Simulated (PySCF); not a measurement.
Structure problem from calculated spectra and properties.

Formula: C5H8O2S.

* Triplet: lowest triplet excitation (Tamm–Dancoff): 3.10 eV [TDA CAM-B3LYP/def2-SVPD]
* 1H NMR: chemical shifts (computed TMS as zero) by class: 7.29 (1 H), 6.62 (1 H), 6.13 (1 H), 6.04 (1 H), 5.95 (1 H), 2.61 (3 H) ppm [GIAO PBE0/pcSseg-1]
* NMR, other nuclei: isotropic shieldings of nuclei other than C and H, by class: 123 (2 O), 208 (1 S) ppm [GIAO PBE0/pcSseg-1]
* Rotational structure: rotational constants A, B, C: 4.147, 0.839, 0.827 GHz [PBE0-D3(BJ)/def2-SVP]
* Valence photoelectron: vertical ionisation energy: 9.58 eV [ΔSCF CAM-B3LYP/def2-SVPD]
* 13C NMR: chemical shifts (computed TMS as zero) by class: 150.7 (1 C), 140.9 (1 C), 138.6 (1 C), 138.0 (1 C), 46.9 (1 C) ppm [GIAO PBE0/pcSseg-1]
* UV, first state: lowest singlet excitation: 5.59 eV (222 nm, f = 0.773) [TDDFT CAM-B3LYP/def2-SVPD]
* Polarisability: 96.2 au [CAM-B3LYP/def2-SVPD]

Electronic properties: PySCF, gas phase, density fitting. Levels stand in brackets. One conformer (not necessarily the lowest) at the PBE0-D3(BJ)/def2-SVP geometry, without solvent, vibrations or thermal averaging. Each NMR value is the plain mean over a class of atoms that symmetry, rotation or inversion makes alike.

Q: Propose a structure and show how it fits.

A: Numbering: `[CH2:1]=[CH:2]/[CH:3]=[CH:4]/[S:5]([CH3:6])(=[O:7])=[O:8]`. 5 carbons fall into 5 classes; from least to most shielded: alkene CH carbon [C3] (150.7 ppm), alkene CH carbon [C2] (140.9 ppm), alkene CH carbon [C4] (138.6 ppm), terminal =CH2 carbon [C1] (138.0 ppm), S-methyl carbon [C6] (46.9 ppm). Hydrogen classes from least to most shielded: 1 H on an alkene CH carbon, C3 (7.29 ppm), 1 H on an alkene CH carbon, C2 (6.62 ppm), 1 H on an alkene CH carbon, C4 (6.13 ppm), 1 H on a terminal =CH2 carbon, C1 (6.04 ppm), 1 H on a terminal =CH2 carbon, C1 (5.95 ppm), 3 H on an S-methyl carbon, C6 (2.61 ppm, a mean of values up to 0.6 ppm apart in this geometry). The other shieldings belong to: 123 ppm, sulfonyl oxygen [O7/O8]; 208 ppm, sulfonyl sulfur [S5]. S1 is mainly HOMO→LUMO (weight 0.94); the largest Löwdin shares of the orbital it empties are 0.24 on the terminal =CH2 carbon, 0.24 on an alkene CH carbon, 0.19 on an alkene CH carbon and 0.15 on an alkene CH carbon, of the orbital it fills 0.23 on the terminal =CH2 carbon, 0.21 on an alkene CH carbon, 0.20 on an alkene CH carbon and 0.14 on an alkene CH carbon. The optimised geometry has point group C1 and is an asymmetric top. Structure: `C=C/C=C/S(C)(=O)=O`. Computed isomers that give other values at the same levels: `CC#CCS(C)(=O)=O` (lowest singlet excitation: 6.15 eV (202 nm, f = 0.000)); `O=S1(=O)C=CCCC1` (lowest singlet excitation: 6.29 eV (197 nm, f = 0.000)); `COC1=CCC[S@@]1=O` (rotational constant A: 2.640 GHz; this holds for the one conformer computed). The assignments are read from this structure; whether some other isomer fits the data as well wasn't checked.

Shape of the structure used: `[CH2:1]=[CH:2]/[CH:3]=[CH:4]/[S:5]([CH3:6])(=[O:7])=[O:8]`: C1–C2–C3–C4 -179°, C3–C4–S5–C6 115°.

Wall-clock times with 16 atoms in the input: PBE0/pcSseg-1 NMR shielding, 24 s; PBE0-D3(BJ)/def2-SVP geometry optimisation (2 runs), 1.8 to 2 min each; TDDFT CAM-B3LYP/def2-SVPD (3 runs), 52 s to 5.2 min each. They ran on one thread (processor not recorded). This isn't a like-for-like benchmark.
